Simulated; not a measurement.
Two structures of C$_{2}$H$_{9}$AlO, singlet, reached by relaxing down either side of one saddle point (PBE0-D4/def2-TZVP). Energies are electronic, without zero-point energy. Computed with an electronic-structure code (basis: def2-TZVPP and def2-QZVPP); correlated methods freeze the cores. Extrapolation: Hartree–Fock as exp(−7.88 √X), correlation as X^−2.97. First:

Al1  (-0.999, 0.142, 0.997)
O2  (0.188, 1.305, 0.680)
C3  (0.373, 2.208, -0.369)
H4  (-0.846, -0.668, 2.342)
H5  (-2.252, 0.056, 0.028)
H6  (0.971, -1.152, -0.116)
C7  (0.445, -2.086, -0.331)
H8  (1.283, 1.962, -0.929)
H9  (0.489, 3.224, 0.025)
H10  (-0.467, 2.214, -1.076)
H11  (0.590, -2.784, 0.491)
H12  (-0.626, -1.921, -0.488)
H13  (0.851, -2.501, -1.253)
(Å)

Second:

```
atom    x (Å)    y (Å)    z (Å)
 Al1  -0.8524  -0.4740   0.4056
  O2   0.6855   0.6680  -0.1651
  C3   0.5122   2.0916  -0.1491
  H4  -0.9782   0.0692   1.9075
  H5  -1.9530   0.0744  -0.6323
  H6   1.0625   0.3830  -1.0037
  C7  -0.0772  -2.2491   0.0541
  H8   1.4752   2.5792  -0.3024
  H9   0.1274   2.3367   0.8386
 H10  -0.2078   2.3994  -0.9090
 H11   0.8147  -2.4447   0.6577
 H12  -0.8003  -3.0358   0.2961
 H13   0.1913  -2.3982  -0.9980
```

Which bonds change from the first to the second?

CH₅AlO ([CH3][O][AlH2]) + CH₄ → CH₅Al ([CH3][AlH2]) + CH₄O ([CH3][OH]) (still joined by a long Al–O bond); bonds formed: Al1–C7, O2–H6; bonds broken: H6–C7; bonds weakened to dative contacts: Al1–O2.

Give the saddle point's structure and its height above each. (Judge from chemistry; the value comes from the calculation.)

Computed: 33.78 kcal/mol above the first and 19.87 kcal/mol above the second (CCSD(T) at an estimated basis limit (MP2 extrapolated from triple and quadruple zeta, plus CCSD(T) − MP2 in triple zeta)).
```tsv
atom	x (Å)	y (Å)	z (Å)
Al1	-0.9426	-0.2810	0.8767
O2	0.5319	0.7801	0.4618
C3	0.5295	1.8676	-0.4432
H4	-1.0254	-0.7014	2.4008
H5	-2.2101	0.1754	0.0334
H6	0.6179	-0.3196	-0.0100
C7	0.2042	-1.7122	-0.2051
H8	1.5584	2.1533	-0.6710
H9	0.0207	2.7196	0.0126
H10	0.0114	1.6150	-1.3746
H11	0.9812	-2.2640	0.3266
H12	-0.7094	-2.3256	-0.1331
H13	0.4322	-1.7072	-1.2749
```

No T1 diagnostic of these runs exceeds 0.012.

Labels in which every atom is bracketed show which atoms are joined, not bond orders.

For scale, one of the runs: CCSD(T)/def2-TZVPP, 261 basis functions, launched by `dft run in.yaml --threads 4 --pin off --events-out ev --progress --plain --max-ram 9574MiB`. The run took 3.3 min on 4 CPU threads of an Arm Neoverse N1 (shared host), with 6.1 GiB of host memory at its peak.
